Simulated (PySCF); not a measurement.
Compound: CH11GeNSi2.
Numbering: `[CH3:1][GeH2:2][N:3]([SiH3:4])[SiH3:5]` (hydrogens: H6, H7, H8 on C1; H9, H10 on Ge2; H11, H12, H13 on Si4; H14, H15, H16 on Si5)

Torsions of this conformer, `[CH3:1][GeH2:2][N:3]([SiH3:4])[SiH3:5]`: C1–Ge2–N3–Si4 35°.

The closed-shell ground state was solved at several levels (PySCF, density fitting, gas phase). One conformer (not necessarily the lowest) at the PBE0-D3(BJ)/def2-SVP geometry, without solvent, vibrations or thermal averaging. Relativistic effects, spin–orbit coupling among them, are left out although an element past zinc is present.

```tsv
level	basis functions	total energy (Eh)	HOMO (eV)	LUMO (eV)	gap (eV)	dipole (D)
B3LYP/pcSseg-1	178	-2755.3614	-7.05	-0.12	6.93	1.26
PBE0/pcSseg-1	178	-2754.6231	-7.29	0.01	7.30	1.26
```

(1) Estimate the row for CAM-B3LYP/def2-SVPD, a basis of 214 functions; the other rows only guide the guess.

(2) Over all these levels, which gives the widest orbital gap and which the narrowest?

(3) How far do the dipole and the HOMO energy spread over the levels?

Results:

(1) Total energy -2755.0716 Eh, HOMO -8.59 eV, LUMO 0.87 eV, gap 9.46 eV, dipole 1.30 D.

(2) CAM-B3LYP/def2-SVPD (range-separated hybrid) has the widest, 9.46 eV, and B3LYP/pcSseg-1 (global hybrid, 20 % exact exchange) the narrowest, 6.93 eV. Functional and basis both differ between the two, so the spread mixes both effects.

(3) The dipole runs from 1.26 to 1.30 D (mean 1.27 D) and the HOMO from -8.59 to -7.05 eV.

Wall time of the runs with 16 atoms in the input: B3LYP/pcSseg-1 NMR shielding, 28 s; PBE0/pcSseg-1 NMR shielding, 28 s; TDDFT CAM-B3LYP/def2-SVPD, 1.8 min. They ran on one thread (processor not recorded). The times give a sense of scale, and aren't a controlled comparison.
